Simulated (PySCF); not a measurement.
Species: Ga(TeMe2)F3, C2H6F3GaTe.
Bonds: Ga1–Te2, Ga1–F11, Ga1–F12, Ga1–F13, Te2–C3, Te2–C4. Hydrogens: H5, H6, H7 on C3; H8, H9, H10 on C4.

The closed-shell ground state was solved at several levels (PySCF, density fitting, gas phase). Isolated species at its PBE0-D3(BJ)/def2-SVP geometry, gas phase. Atoms past krypton carry effective core potentials; spin–orbit coupling is left out.

```
                                          level  basis functions  HOMO (eV)  LUMO (eV)  gap (eV)  dipole (D)
PBE0/pcSseg-1 (pcSseg-2 on Ga, def2-TZVP on Te)              228      -8.13      -1.62      6.51        6.83
 PBE/pcSseg-1 (pcSseg-2 on Ga, def2-TZVP on Te)              228      -6.92      -2.43      4.49        6.63
                                 PBE0/def2-SVPD              230      -8.20      -1.67      6.53        6.95
```

Question: Estimate the row for B3LYP/pcSseg-1 (pcSseg-2 on Ga, def2-TZVP on Te), a basis of 228 functions; the other rows only guide the guess.

Answer: HOMO -7.90 eV, LUMO -1.84 eV, gap 6.06 eV, dipole 6.80 D.

Question: Over all these levels, which gives the widest orbital gap and which the narrowest?

Answer: PBE0/def2-SVPD (global hybrid, 25 % exact exchange) has the widest, 6.53 eV, and PBE/pcSseg-1 (pcSseg-2 on Ga, def2-TZVP on Te) (GGA) the narrowest, 4.49 eV. Functional and basis both differ between the two, so the spread mixes both effects.

Question: In the pcSseg-1 (pcSseg-2 on Ga, def2-TZVP on Te) basis, how does the gap go with the fixed share of exact exchange?

Answer: PBE (0 %) 4.49 eV; B3LYP (20 %) 6.06 eV; PBE0 (25 %) 6.51 eV. Each rise in the share widens the gap here.

Question: How far do the dipole and the HOMO energy spread over the levels?

Answer: The dipole runs from 6.63 to 6.95 D (mean 6.80 D) and the HOMO from -8.20 to -6.92 eV.

Time and hardware: 4 timed runs behind this (inputs of 13 atoms) took 1.7 to 6 min of wall time each, on one thread of Intel Xeon at 2.5 GHz. For example: TDDFT PBE0/def2-SVPD, 6 min. The hosts were shared with other jobs.
